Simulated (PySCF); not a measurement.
Isomers of C5H9F3, one GFN2-xTB conformer each. Single-point energies are computed at PBE0/def2-SVPD (PySCF, gas phase, no added dispersion term), electronic only.

Problem. Rank them by PBE0/def2-SVPD energy, lowest first (kJ/mol).
A. `[CH3:1][CH2:2][CH2:3][CH2:4][C:5]([F:6])([F:7])[F:8]` with C1–C2–C3–C4 -179°, C2–C3–C4–C5 180°
B. `[CH3:1][C@@H:2]([CH2:3][F:4])[CH2:5][CH:6]([F:7])[F:8]` with C1–C2–C3–F4 -170°, C1–C2–C5–C6 163°, C2–C5–C6–F7 176°

Solution. A (0.0), B (57.2).

GFN2-xTB itself gives, in the same order: 0.0, 24.9. Both levels put the same isomer lowest.

Problem. Which frontier levels, dipoles and rotational constants go with these structures?

Solution. 
```csv
SMILES,"HOMO (eV, PBE0/def2-SVPD)",LUMO (eV),dipole (D),"A, B, C (MHz)"
CCCCC(F)(F)F,-9.62,0.60,2.71,"4585, 872.0, 857.4"
C[C@@H](CF)CC(F)F,-9.29,0.55,3.53,"2626, 1261, 1039"
```

Time and hardware: of two timed runs behind this (TDDFT PBE0/def2-SVPD; inputs of 17 atoms), the shorter took 63 s of wall time and the longer 76 s, on one thread of Arm Neoverse V1 (where recorded). Some hosts were shared with other jobs, which can slow a run.
